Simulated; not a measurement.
All-electron atom: Ac LXXVI in [Ne] 3s2 3p2.

Method: Dirac Kohn-Sham, exchange-only PBE, spin-unpolarised, spherical densities, finite nucleus; open shells fill j = l - 1/2 first; Fermi nuclear charge, rms radius 5.6697 fm; computed with a radial shooting solver on a logarithmic mesh with Libxc functionals.

Energy parts (eV):
part                   energy
total              -501210.31
kinetic             636203.27
electron-nucleus  -1171050.28
Hartree              39155.58
exchange             -5518.88

Orbitals (lengths in bohr, moments of r in powers of bohr; <r^-3> diverges for s and p1/2):
orbital	occ.	eigenvalue (eV)	<1/r>	<r^-3>	small-component weight
1s1/2	2	-113747.5	115.6	-	1.18e-01
2s1/2	2	-26374.89	29.37	-	2.82e-02
2p1/2	2	-25756.82	29.28	-	2.82e-02
2p3/2	4	-22429.18	22.20	32210	2.43e-02
3s1/2	2	-10659.96	11.62	-	1.11e-02
3p1/2	2	-10434.34	11.53	-	1.10e-02
3p3/2	0	-9530.230	9.580	9517	9.99e-03

The highest occupied level is 3p1/2 at -10434.3 eV. The density falls to 0.001 e/bohr^3 at r = 0.44 bohr. Summed over all electrons, <r^2> = 0.1202 bohr^2, which gives a Langevin (diamagnetic) susceptibility term of -0.0952 x 10^-6 cm^3/mol.

The calculation behind this took 0.04 s (wall time) on one thread (processor not recorded).
